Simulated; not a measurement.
Task: Cm XVII, 80 electrons, occupied as [Hg]. All-electron calculation, scalar-relativistic Kohn-Sham, PBE, spin-polarised, spherical densities, finite nucleus; Fermi nuclear charge, rms radius 5.8153 fm. Program: a radial shooting solver on a logarithmic mesh with Libxc functionals. Some entries of the table are withheld. Estimate them.

orbital  occ.  eigenvalue (Ry)  <r^2> (bohr^2)  r(max) (bohr)
1s          2        -9481.954             (1)       0.007511
2s          2        -1821.021        0.003441        0.04519
2p          6        -1494.405        0.003149        0.03909
3s          2        -483.1584             (2)         0.1282
3p          6        -393.3613         0.02404         0.1321
3d         10        -320.2908         0.02009            (3)
4s          2        -142.7698          0.1006         0.2847
4p          6        -113.4270          0.1186            (4)
4d         10        -85.61155          0.1284         0.3088
4f         14        -56.83867          0.1236         0.2656
5s          2              (5)          0.4095         0.5823
5p          6        -39.55345          0.5114         0.6459
5d         10        -29.83954          0.6512         0.7146
6s          2        -22.57902           1.446          1.124
6p          0        -19.20394           1.814          1.263
7s          0        -13.20300           3.901            (6)

Result: 
(1) 1s <r^2> (bohr^2): 0.0002317
(2) 3s <r^2> (bohr^2): 0.02204
(3) 3d r(max) (bohr): 0.1082
(4) 4p r(max) (bohr): 0.3063
(5) 5s eigenvalue (Ry): -49.06823
(6) 7s r(max) (bohr): 1.938

Cost: the calculation behind this took 0.28 s (wall time) on one thread (processor not recorded).
